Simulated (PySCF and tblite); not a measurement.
The numbers below are computed, except where a source is named.
C6H13N, numbered as in [NH2:1][CH:2]1[CH2:3][CH2:4][CH2:5][CH2:6][CH2:7]1.

The ensemble was built from 90 distance-geometry starts (ETKDG and KDG, MMFF94s, GFN2-xTB) and rests on PBE0-D3(BJ)/def2-SVP geometries. Free energies are PBE0-D3(BJ)/def2-TZVP (IEF-PCM, chloroform) single points with GFN2-xTB rigid-rotor and vibrational terms (modes under about 100 cm⁻¹ blended into free rotors). Symmetry numbers and mirror images are counted. Conformers within 3 kcal/mol (GFN2-xTB free energy) were kept, 8 at most. Of two unlike H on one atom, a is the less shielded (WP04/pcSseg-1 (IEF-PCM, chloroform)). Programs: PySCF with density fitting and tblite.

An NOE distance is ⟨r⁻⁶⟩^(−1/6) over all pairs of like atoms and, for the average, over conformers.

Torsions listed: H1–N1–C2–C3. The 6-ring runs over atoms 2–3–4–5–6–7. Of a mirror pair one member is shown.

```json
{"conformer": "1", "shape": "6-ring chair (all substituents equatorial); -179°", "weight %": "57.0"}
{"conformer": "2", "shape": "6-ring chair (all substituents equatorial); -61°", "weight %": "36.2"}
{"conformer": "3", "shape": "6-ring chair (N1 axial); 180°", "weight %": "4.3"}
{"conformer": "4", "shape": "6-ring chair (N1 axial); -61°", "weight %": "2.5"}
```

(1) Which H–H contacts under 3.5 Å would NOEs report (pairs on one atom left out) at 298.15 K?

(2) In a model where alignment follows shape alone (order matrix 0.002 × (3G/tr G − 1)/2, G the second moments of the atom positions; splitting J + 2D), what are the one-bond C–H dipolar couplings D?

Answers

(1) 
```
               pair  in 1 (Å)  in 2 (Å)  in 3 (Å)  in 4 (Å)  average (Å)
     H2 ··· H3a/H7a      2.47      2.48      2.41      2.39         2.46
    H4b/H6b ··· H5a      2.48      2.48      2.48      2.48         2.48
    H4a/H6a ··· H5b      2.48      2.48      2.48      2.48         2.48
          H1 ··· H2      2.56      2.44      2.56      2.44         2.51
    H4a/H6a ··· H5a      2.51      2.52      3.07      3.07         2.53
     H2 ··· H4b/H6b      2.60      2.57      4.30      4.29         2.62
    H3b/H7b ··· H5b      2.64      2.64      4.32      4.32         2.67
H3a/H7a ··· H4b/H6b      2.77      2.77      2.76      2.77         2.77
H3b/H7b ··· H4a/H6a      2.77      2.78      2.77      2.77         2.78
     H1 ··· H3b/H7b      2.71      3.14      2.86      2.70         2.83
H3a/H7a ··· H4a/H6a      2.82      2.81      3.35      3.34         2.83
     H1 ··· H3a/H7a      2.89      2.73      3.80      3.83         2.85
     H2 ··· H3b/H7b      3.05      3.05      2.50      2.51         2.98
    H4b/H6b ··· H5b      3.07      3.07      2.52      2.51         2.99
H3b/H7b ··· H4b/H6b      3.35      3.35      2.81      2.81         3.28
```

Longer pairs under the limit may be missing.

(2) H2 12.9 Hz (13.6 in conformer 1), H3b/H7b 12.7 Hz (13.3 in conformer 1), H3a/H7a -0.7 Hz (-1.0 in conformer 1), H4b/H6b 12.7 Hz (13.4 in conformer 1), H4a/H6a -0.5 Hz (-0.8 in conformer 1), H5a -10.3 Hz (-11.9 in conformer 1), H5b 13.1 Hz (13.8 in conformer 1).

Cost: the run behind this (20 atoms in its input) needed 6.8 min of wall time on one thread of Intel Xeon Platinum 8559C. The host was shared, so the time is rough.
